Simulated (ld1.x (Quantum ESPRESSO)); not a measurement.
# Pseudopotential generation for Es (Z = 99): TM, LDA (PZ), fully relativistic.

ld1.x (Quantum ESPRESSO) 7.5 input, shortened:

```
&input
   title='Es', zed=99., rel=2, dft='PZ', iswitch=3,
   config='[Rn] 5f11 6d1 7s1 7p0', rel_dist='average'
 /
 &inputp
   pseudotype=2, tm=.true., lloc=0,
   nlcc=.true.
 /
4
6P  2  1   6.00   0.00  2.00  2.00  0.0
6D  3  2   1.00   0.00  4.20  4.20  0.0
5F  4  3  11.00   0.00  1.00  1.00  0.0
6S  1  0   2.00   0.00  1.95  1.95  0.0
 &test
   configts(1)='5f11 6s2 6p6 6d1 7s1 7p0'
 /
```

Open shells are filled in proportion to 2j + 1 (rel_dist='average').

Occupied shells without a wave of their own: 7s. They enter only through the test configuration that unscreens the potential, and ld1.x also counts them in the model core charge.

All-electron outer shells of the reference configuration (LDA (PZ), scalar-relativistic, ld1.x):

```tsv
shell	level (eV)	outermost node (bohr)	outermost maximum (bohr)
5p	-272.03	0.36	0.62
5d	-131.41	0.38	0.69
6s	-58.32	0.67	1.15
6p	-24.65	0.77	1.43
5f	-4.59	0.38	0.84
7s	-4.31	1.53	3.21
7p	-1.10	2.03	5.10
6d	-0.90	0.93	2.44
```

Q: Does this generation succeed?

A: No. ld1.x (Quantum ESPRESSO) 7.5 stopped with "run_pseudo: Errors in PS-KS equation": the pseudo-atom solver did not find the valence states with the expected number of nodes, which is the usual sign of a ghost state. Before that it printed "Warning: n=4, l=3 expected 0 nodes, found 1".

Time and hardware: the calculation behind this lasted 0.75 s of wall time on one thread (processor not recorded).
